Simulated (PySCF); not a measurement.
## C₆ coefficients of unlike pairs at TPSSh

Calculated with PySCF 2.14 from the dipole response of each species, C₆(A,B) = (3/π) ∫ α_A(iu) α_B(iu) du, in atomic units, from isotropic polarisabilities. For ions this is the dispersion term alone; charge-induced terms of lower order in 1/R come first.

```
species                configuration                                                                                              basis      relativity  α (bohr³)  C₆ (like pair)
   Sr²⁺                    [Kr] (1S)                aug-cc-pwCVTZ-X2C with one added diffuse shell each of s, p, d, f type (11s10p8d4f)   spin-free X2C      5.869           28.72
   Tc³⁺                [Kr] 4d4 (5D)                                                                        aug-cc-pVTZ-DK (9s8p6d3f2g)   spin-free X2C      5.402           24.54
   At²⁺  [Xe] 4f14 5d10 6s2 6p3 (4S)  aug-cc-pVQZ-PP with one added diffuse shell each of s, p, d, f, g type with ECP60MDF (8s8p6d4f3g)  core potential      15.89           129.9
   Sc³⁺                    [Ar] (1S)                                                                            dyall-av2z (16s12p7d2f)            none      2.122           5.632
```

(1) Estimate C₆ for Sc³⁺ with Sr²⁺.

No spin-orbit coupling is included, so At²⁺, close to jj coupling, stand for model states.

The other pairs:

| pair | C₆ |
| --- | --- |
| Tc³⁺, Sr²⁺ | 26.48 |
| Sc³⁺, At²⁺ | 25.28 |
| Sc³⁺, Tc³⁺ | 11.64 |
| At²⁺, Tc³⁺ | 55.05 |
| At²⁺, Sr²⁺ | 59.95 |

## Answers

(1) The integral gives 12.46. The combination rule 2 C_A C_B / (C_A α_B/α_A + C_B α_A/α_B) gives 12.46 and the geometric mean 12.72.
